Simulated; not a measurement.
Correlation energies from several functionals, in hartree. Species: Ac3+ [Rn]; Mo [Kr] 4d5 5s1; N [He] 2s2 2p3; Br2+ [Ar] 3d10 4s2 4p3. Method: non-relativistic Kohn-Sham, exchange-only PBE, spin-polarised, spherical densities, point nucleus; computed with a radial shooting solver on a logarithmic mesh with Libxc functionals. Every spin shell is full or empty, so the densities are truly spherical. Functionals are evaluated on that one density, not self-consistently.

| functional | Ac3+ | Mo | N | Br2+ |
|---|---|---|---|---|
| PW92 | -9.1850 | -3.8119 | -0.42535 | -3.0362 |
| PZ | -9.1963 | -3.8047 | -0.41980 | -3.0303 |
| Wigner | -4.6730 | -2.0712 | -0.26684 | -1.6897 |
| Chachiyo | -9.0895 | -3.7561 | -0.41174 | -2.9907 |
| PBEsol | -6.0637 | -2.3656 | -0.21347 | -1.8411 |
| OP (B88) | -4.6582 | -1.9276 | -0.19251 | -1.5423 |
| TPSS | -5.4216 | -2.0742 | -0.18231 | -1.6107 |
| SCAN | -5.4464 | -2.0842 | -0.17997 | -1.6138 |
| r2SCAN | -5.4677 | -2.1018 | -0.18102 | -1.6267 |
| Tao-Mo | -5.3075 | -1.9947 | -0.15112 | -1.5361 |

Cost: 4 timed runs behind this took 0.11 to 0.33 s of wall time each, on one thread (processor not recorded).
